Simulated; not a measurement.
Results of a calculation; reference values are marked as such.
Cr+, 23 electrons, occupied as [Ne] 3s1 3p6 3d5 4p1 (not the ground configuration). Code: a radial shooting solver on a logarithmic mesh with Libxc functionals. Model: non-relativistic Kohn-Sham, TPSS, spin-polarised, spherical densities, point nucleus; open shells are filled with parallel spins first; meta-GGA in the generalised Kohn-Sham scheme.

X-ray form factor f0, the Fourier transform of the density (f0(0) = 23):

sin(theta)/lambda (1/angstrom)  f0 (electrons)
0.05                                    22.460
0.1                                     21.155
0.15                                    19.582
0.2                                     17.971
0.25                                    16.388
0.3                                     14.873
0.4                                     12.216
0.5                                     10.199
0.6                                      8.781
0.8                                      7.116
1                                        6.130
1.25                                     5.105
1.5                                      4.152
2                                        2.681

Run time: the run behind this took 0.16 s of wall time on one thread of Arm Neoverse V2. The host was shared with other jobs, which can slow a run.
